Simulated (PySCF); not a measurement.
PySCF job for bromine cation (Br₂), SMILES BrBr (connectivity only; charge and spin as stated), charge +1, multiplicity 2, ωB97X/def2-TZVPD. Geometry: PBE0-D3(BJ)/def2-TZVP. The multiplicity is an assumed one; other spin states were not compared.

```python
import numpy as np
from pyscf import gto, scf, dft, lo
from pyscf.data import radii
from pyscf.prop.polarizability import uks as pol

mol = gto.M(
    atom='''
    Br    0.00000000    0.00000000   -1.09566986
    Br    0.00000000    0.00000000    1.09566986
    ''',
    basis='def2-TZVPD',
    charge=1,
    spin=1,
    max_memory=1600,
    verbose=4,
)
mf = dft.UKS(mol, xc='wb97x').density_fit(auxbasis='def2-universal-jkfit')
mf.grids.level = 3
mf.conv_tol = 1e-10
mf.max_cycle = 100
mf.kernel()
fine, coarse = mf.grids, dft.Grids(mol).set(level=1).build(with_non0tab=True)
for _ in range(3):  # follow internal instabilities
    mf.grids = coarse
    mo, _, stable, _ = mf.stability(return_status=True, nroots=4)
    mf.grids = fine
    if stable:
        break
    mf.kernel(mf.make_rdm1(mo, mf.mo_occ))
mf.analyze()

# [left out here: the lines that compute and print the populations, bond orders and multipoles]
```

It prints:

```
PySCF version 2.14.0

[INPUT] verbose = 4
[INPUT] num. atoms = 2
[INPUT] num. electrons = 69
[INPUT] charge = 1
[INPUT] spin (= nelec alpha-beta = 2S) = 1
[INPUT] symmetry False subgroup None
[INPUT] Mole.unit = angstrom
[INPUT] Symbol           X                Y                Z      unit          X                Y                Z       unit  Magmom
[INPUT]  1 Br     0.000000000000   0.000000000000  -1.095669860000 AA    0.000000000000   0.000000000000  -2.070515958341 Bohr   0.0
[INPUT]  2 Br     0.000000000000   0.000000000000   1.095669860000 AA    0.000000000000   0.000000000000   2.070515958341 Bohr   0.0

nuclear repulsion = 295.819985126268
number of shells = 38
number of NR pGTOs = 224
number of NR cGTOs = 114
basis = def2-TZVPD
ecp = {}


******** <class 'pyscf.df.df_jk.DFUKS'> ********
method = DFUKS
initial guess = minao
damping factor = 0
level_shift factor = 0
DIIS = <class 'pyscf.scf.diis.CDIIS'>
diis_start_cycle = 1
diis_space = 8
diis_damp = 0
SCF conv_tol = 1e-10
SCF conv_tol_grad = None
SCF max_cycles = 100
direct_scf = False
number electrons alpha = 35  beta = 34
XC library pyscf.dft.libxc version 7.1.2
    S. Lehtola, C. Steigemann, M. J. T. Oliveira, and M. A. L. Marques,  SoftwareX 7, 1–5 (2018)
XC functionals = wb97x
    J.-D. Chai and M. Head-Gordon,  J. Chem. Phys. 128, 084106 (2008)
radial grids:
    Treutler-Ahlrichs [JCP 102, 346 (1995); DOI:10.1063/1.469408] (M4) radial grids

becke partition: Becke, JCP 88, 2547 (1988); DOI:10.1063/1.454033
pruning grids: <function nwchem_prune>
grids dens level: 3
symmetrized grids: False
atomic radii adjust function: <function treutler_atomic_radii_adjust>
small_rho_cutoff = 0
Set gradient conv threshold to 1e-05
tot grids = 40848
******** <class 'pyscf.df.df.DF'> ********
auxbasis = def2-universal-jkfit
Create RSH-DF object <pyscf.df.df.DF object> for omega=0.3
******** <class 'pyscf.df.df.DF'> ********
auxbasis = auxmol.basis = def2-universal-jkfit
init E= -5146.41723272262
[...]
MO #102 energy= 2.52960072540554   | 2.5351089886507    occ= 0 | 0
MO #103 energy= 3.83874094476475   | 3.84446633736975   occ= 0 | 0
MO #104 energy= 3.8536996119436    | 3.85431135093359   occ= 0 | 0
MO #105 energy= 3.87032144490656   | 3.87476911847962   occ= 0 | 0
MO #106 energy= 3.90151596772599   | 3.90835385991937   occ= 0 | 0
MO #107 energy= 3.90426869951275   | 3.90952186050222   occ= 0 | 0
MO #108 energy= 3.95059361132974   | 3.95733563163682   occ= 0 | 0
MO #109 energy= 3.95067908148007   | 3.95756948110389   occ= 0 | 0
MO #110 energy= 4.03154490115217   | 4.03740200561966   occ= 0 | 0
MO #111 energy= 4.04689828255015   | 4.04742957674843   occ= 0 | 0
MO #112 energy= 4.37234095767392   | 4.37785786898734   occ= 0 | 0
MO #113 energy= 7.14263671952495   | 7.15024346247674   occ= 0 | 0
MO #114 energy= 7.38258384292817   | 7.39000816824292   occ= 0 | 0

To work with the spin densities directly, `use mulliken_meta_spin()` only printing them here.

 ** Mulliken spin pop alpha/beta on meta-lowdin orthogonal AOs **
 ** Mulliken Spin Density (per AO)  **
spin_pop of  0 Br 1s       -0.00000
spin_pop of  0 Br 2s        0.00000
spin_pop of  0 Br 3s        0.00014
spin_pop of  0 Br 4s        0.00204
spin_pop of  0 Br 5s        0.00002
spin_pop of  0 Br 6s        0.00005
spin_pop of  0 Br 7s       -0.00001
spin_pop of  0 Br 2px       0.00000
spin_pop of  0 Br 2py       0.00000
spin_pop of  0 Br 2pz       0.00000
spin_pop of  0 Br 3px       0.00006
spin_pop of  0 Br 3py       0.00007
spin_pop of  0 Br 3pz      -0.00000
spin_pop of  0 Br 4px       0.22725
spin_pop of  0 Br 4py       0.27409
spin_pop of  0 Br 4pz      -0.00301
spin_pop of  0 Br 5px       0.00177
spin_pop of  0 Br 5py       0.00203
spin_pop of  0 Br 5pz       0.00041
spin_pop of  0 Br 6px      -0.00002
spin_pop of  0 Br 6py      -0.00003
spin_pop of  0 Br 6pz      -0.00000
spin_pop of  0 Br 7px      -0.00002
spin_pop of  0 Br 7py      -0.00003
spin_pop of  0 Br 7pz       0.00006
spin_pop of  0 Br 3dxy     -0.00001
spin_pop of  0 Br 3dyz     -0.00001
spin_pop of  0 Br 3dz^2    -0.00001
spin_pop of  0 Br 3dxz     -0.00001
spin_pop of  0 Br 3dx2-y2   -0.00001
spin_pop of  0 Br 4dxy      0.00017
spin_pop of  0 Br 4dyz     -0.00278
spin_pop of  0 Br 4dz^2     0.00030
spin_pop of  0 Br 4dxz     -0.00235
spin_pop of  0 Br 4dx2-y2    0.00001
spin_pop of  0 Br 5dxy      0.00001
spin_pop of  0 Br 5dyz      0.00008
spin_pop of  0 Br 5dz^2    -0.00001
spin_pop of  0 Br 5dxz      0.00007
spin_pop of  0 Br 5dx2-y2    0.00000
spin_pop of  0 Br 6dxy      0.00000
spin_pop of  0 Br 6dyz      0.00013
spin_pop of  0 Br 6dz^2    -0.00001
spin_pop of  0 Br 6dxz      0.00011
spin_pop of  0 Br 6dx2-y2    0.00000
spin_pop of  0 Br 7dxy     -0.00000
spin_pop of  0 Br 7dyz      0.00003
spin_pop of  0 Br 7dz^2     0.00000
spin_pop of  0 Br 7dxz      0.00002
spin_pop of  0 Br 7dx2-y2    0.00000
spin_pop of  0 Br 4f-3      0.00007
spin_pop of  0 Br 4f-2      0.00002
spin_pop of  0 Br 4f-1     -0.00032
spin_pop of  0 Br 4f+0     -0.00017
spin_pop of  0 Br 4f+1     -0.00029
spin_pop of  0 Br 4f+2      0.00000
spin_pop of  0 Br 4f+3      0.00007
spin_pop of  1 Br 1s       -0.00000
spin_pop of  1 Br 2s        0.00000
spin_pop of  1 Br 3s        0.00014
spin_pop of  1 Br 4s        0.00204
spin_pop of  1 Br 5s        0.00002
spin_pop of  1 Br 6s        0.00005
spin_pop of  1 Br 7s       -0.00001
spin_pop of  1 Br 2px       0.00000
spin_pop of  1 Br 2py       0.00000
spin_pop of  1 Br 2pz       0.00000
spin_pop of  1 Br 3px       0.00006
spin_pop of  1 Br 3py       0.00007
spin_pop of  1 Br 3pz      -0.00000
spin_pop of  1 Br 4px       0.22725
spin_pop of  1 Br 4py       0.27409
spin_pop of  1 Br 4pz      -0.00301
spin_pop of  1 Br 5px       0.00177
spin_pop of  1 Br 5py       0.00203
spin_pop of  1 Br 5pz       0.00041
spin_pop of  1 Br 6px      -0.00002
spin_pop of  1 Br 6py      -0.00003
spin_pop of  1 Br 6pz      -0.00000
spin_pop of  1 Br 7px      -0.00002
spin_pop of  1 Br 7py      -0.00003
spin_pop of  1 Br 7pz       0.00006
spin_pop of  1 Br 3dxy     -0.00001
spin_pop of  1 Br 3dyz     -0.00001
spin_pop of  1 Br 3dz^2    -0.00001
spin_pop of  1 Br 3dxz     -0.00001
spin_pop of  1 Br 3dx2-y2   -0.00001
spin_pop of  1 Br 4dxy      0.00017
spin_pop of  1 Br 4dyz     -0.00278
spin_pop of  1 Br 4dz^2     0.00030
spin_pop of  1 Br 4dxz     -0.00235
spin_pop of  1 Br 4dx2-y2    0.00001
spin_pop of  1 Br 5dxy      0.00001
spin_pop of  1 Br 5dyz      0.00008
spin_pop of  1 Br 5dz^2    -0.00001
spin_pop of  1 Br 5dxz      0.00007
spin_pop of  1 Br 5dx2-y2    0.00000
spin_pop of  1 Br 6dxy      0.00000
spin_pop of  1 Br 6dyz      0.00013
spin_pop of  1 Br 6dz^2    -0.00001
spin_pop of  1 Br 6dxz      0.00011
spin_pop of  1 Br 6dx2-y2    0.00000
spin_pop of  1 Br 7dxy     -0.00000
spin_pop of  1 Br 7dyz      0.00003
spin_pop of  1 Br 7dz^2     0.00000
spin_pop of  1 Br 7dxz      0.00002
spin_pop of  1 Br 7dx2-y2    0.00000
spin_pop of  1 Br 4f-3      0.00007
spin_pop of  1 Br 4f-2      0.00002
spin_pop of  1 Br 4f-1     -0.00032
spin_pop of  1 Br 4f+0     -0.00017
spin_pop of  1 Br 4f+1     -0.00029
spin_pop of  1 Br 4f+2      0.00000
spin_pop of  1 Br 4f+3      0.00007
 ** Mulliken Spin Density (per atom)  **
spin density of  0 Br =      0.50000
spin density of  1 Br =      0.50000
 ** Mulliken pop alpha/beta on meta-lowdin orthogonal AOs **
 ** Mulliken pop       alpha | beta **
pop of  0 Br 1s        0.99999 | 0.99999
pop of  0 Br 2s        0.99964 | 0.99964
pop of  0 Br 3s        0.99903 | 0.99889
pop of  0 Br 4s        0.97304 | 0.97099
pop of  0 Br 5s        0.00098 | 0.00096
pop of  0 Br 6s        0.00085 | 0.00081
pop of  0 Br 7s        0.00026 | 0.00027
pop of  0 Br 2px       0.99999 | 0.99999
pop of  0 Br 2py       0.99999 | 0.99999
pop of  0 Br 2pz       0.99999 | 0.99999
pop of  0 Br 3px       0.99991 | 0.99986
pop of  0 Br 3py       0.99991 | 0.99985
pop of  0 Br 3pz       0.99980 | 0.99980
pop of  0 Br 4px       0.99187 | 0.76462
pop of  0 Br 4py       0.99178 | 0.71768
pop of  0 Br 4pz       0.51068 | 0.51368
pop of  0 Br 5px       0.00404 | 0.00227
pop of  0 Br 5py       0.00416 | 0.00213
pop of  0 Br 5pz       0.00658 | 0.00616
pop of  0 Br 6px       0.00029 | 0.00031
pop of  0 Br 6py       0.00029 | 0.00032
pop of  0 Br 6pz       0.00008 | 0.00008
pop of  0 Br 7px       0.00004 | 0.00006
pop of  0 Br 7py       0.00004 | 0.00007
pop of  0 Br 7pz       0.00063 | 0.00057
pop of  0 Br 3dxy      0.99997 | 0.99998
pop of  0 Br 3dyz      0.99997 | 0.99998
pop of  0 Br 3dz^2     0.99996 | 0.99997
pop of  0 Br 3dxz      0.99997 | 0.99997
pop of  0 Br 3dx2-y2    0.99997 | 0.99998
pop of  0 Br 4dxy      0.00024 | 0.00007
pop of  0 Br 4dyz      0.00264 | 0.00542
pop of  0 Br 4dz^2     0.00726 | 0.00696
pop of  0 Br 4dxz      0.00268 | 0.00502
pop of  0 Br 4dx2-y2    0.00003 | 0.00001
pop of  0 Br 5dxy      0.00001 | 0.00000
pop of  0 Br 5dyz      0.00024 | 0.00015
pop of  0 Br 5dz^2     0.00008 | 0.00009
pop of  0 Br 5dxz      0.00023 | 0.00015
pop of  0 Br 5dx2-y2    0.00000 | 0.00000
pop of  0 Br 6dxy      0.00000 | 0.00000
pop of  0 Br 6dyz      0.00032 | 0.00019
pop of  0 Br 6dz^2     0.00003 | 0.00004
pop of  0 Br 6dxz      0.00032 | 0.00020
pop of  0 Br 6dx2-y2    0.00000 | 0.00000
pop of  0 Br 7dxy      0.00000 | 0.00000
pop of  0 Br 7dyz      0.00019 | 0.00016
pop of  0 Br 7dz^2     0.00002 | 0.00002
pop of  0 Br 7dxz      0.00019 | 0.00016
pop of  0 Br 7dx2-y2    0.00000 | 0.00000
pop of  0 Br 4f-3      0.00007 | 0.00000
pop of  0 Br 4f-2      0.00002 | 0.00000
pop of  0 Br 4f-1      0.00040 | 0.00072
pop of  0 Br 4f+0      0.00086 | 0.00103
pop of  0 Br 4f+1      0.00042 | 0.00070
pop of  0 Br 4f+2      0.00000 | 0.00000
pop of  0 Br 4f+3      0.00007 | 0.00000
pop of  1 Br 1s        0.99999 | 0.99999
pop of  1 Br 2s        0.99964 | 0.99964
pop of  1 Br 3s        0.99903 | 0.99889
pop of  1 Br 4s        0.97304 | 0.97099
pop of  1 Br 5s        0.00098 | 0.00096
pop of  1 Br 6s        0.00085 | 0.00081
pop of  1 Br 7s        0.00026 | 0.00027
pop of  1 Br 2px       0.99999 | 0.99999
pop of  1 Br 2py       0.99999 | 0.99999
pop of  1 Br 2pz       0.99999 | 0.99999
pop of  1 Br 3px       0.99991 | 0.99986
pop of  1 Br 3py       0.99991 | 0.99985
pop of  1 Br 3pz       0.99980 | 0.99980
pop of  1 Br 4px       0.99187 | 0.76462
pop of  1 Br 4py       0.99178 | 0.71768
pop of  1 Br 4pz       0.51068 | 0.51368
pop of  1 Br 5px       0.00404 | 0.00227
pop of  1 Br 5py       0.00416 | 0.00213
pop of  1 Br 5pz       0.00658 | 0.00616
pop of  1 Br 6px       0.00029 | 0.00031
pop of  1 Br 6py       0.00029 | 0.00032
pop of  1 Br 6pz       0.00008 | 0.00008
pop of  1 Br 7px       0.00004 | 0.00006
pop of  1 Br 7py       0.00004 | 0.00007
pop of  1 Br 7pz       0.00063 | 0.00057
pop of  1 Br 3dxy      0.99997 | 0.99998
pop of  1 Br 3dyz      0.99997 | 0.99998
pop of  1 Br 3dz^2     0.99996 | 0.99997
pop of  1 Br 3dxz      0.99997 | 0.99997
pop of  1 Br 3dx2-y2    0.99997 | 0.99998
pop of  1 Br 4dxy      0.00024 | 0.00007
pop of  1 Br 4dyz      0.00264 | 0.00542
pop of  1 Br 4dz^2     0.00726 | 0.00696
pop of  1 Br 4dxz      0.00268 | 0.00502
pop of  1 Br 4dx2-y2    0.00003 | 0.00001
pop of  1 Br 5dxy      0.00001 | 0.00000
pop of  1 Br 5dyz      0.00024 | 0.00015
pop of  1 Br 5dz^2     0.00008 | 0.00009
pop of  1 Br 5dxz      0.00023 | 0.00015
pop of  1 Br 5dx2-y2    0.00000 | 0.00000
pop of  1 Br 6dxy      0.00000 | 0.00000
pop of  1 Br 6dyz      0.00032 | 0.00019
pop of  1 Br 6dz^2     0.00003 | 0.00004
pop of  1 Br 6dxz      0.00032 | 0.00020
pop of  1 Br 6dx2-y2    0.00000 | 0.00000
pop of  1 Br 7dxy      0.00000 | 0.00000
pop of  1 Br 7dyz      0.00019 | 0.00016
pop of  1 Br 7dz^2     0.00002 | 0.00002
pop of  1 Br 7dxz      0.00019 | 0.00016
pop of  1 Br 7dx2-y2    0.00000 | 0.00000
pop of  1 Br 4f-3      0.00007 | 0.00000
pop of  1 Br 4f-2      0.00002 | 0.00000
pop of  1 Br 4f-1      0.00040 | 0.00072
pop of  1 Br 4f+0      0.00086 | 0.00103
pop of  1 Br 4f+1      0.00042 | 0.00070
pop of  1 Br 4f+2      0.00000 | 0.00000
pop of  1 Br 4f+3      0.00007 | 0.00000
In total            35.00000 | 34.00000
 [note: PySCF takes these on meta-Lowdin orbitals]
 ** Mulliken atomic charges   ( Nelec_alpha | Nelec_beta ) **
charge of  0Br =      0.50000  (    17.50000     17.00000 )
charge of  1Br =      0.50000  (    17.50000     17.00000 )

WARN: System has nonzero charge 1; the dipole moment is origin-dependent.
Location of origin: [0. 0. 0.]

Dipole moment(X, Y, Z, Debye): -0.00000,  0.00000, -0.00000
Mulliken charges [0.5 0.5] spin [0.5 0.5]
lowdin charges [0.5 0.5] spin [0.5 0.5]
meta_lowdin charges [0.5 0.5] spin [0.5 0.5]
bond order Br1-Br2: Mayer 1.381, Wiberg (Lowdin) 2.958
dipole / D [-0.  0. -0.] traceless quadrupole (Buckingham) / D A [[-5.9606  1.6668  0.    ]
 [ 1.6668 -5.6481  0.    ]
 [ 0.      0.     11.6086]]
ESP charges [0.5 0.5]
Isotropic polarizability 38.5028500485
Polarizability anisotropy 35.8261537108
```

The calculation finished and met its thresholds. The solution is one component of the orbitally degenerate ²Πg state, without spin–orbit coupling. The hole sits in one π* orbital of arbitrary orientation about the bond, which breaks cylindrical symmetry and gives the quadrupole its xy element and unequal xx and yy. The Wiberg index on Löwdin orbitals is inflated in this large, diffuse basis and should not be read as a bond multiplicity.
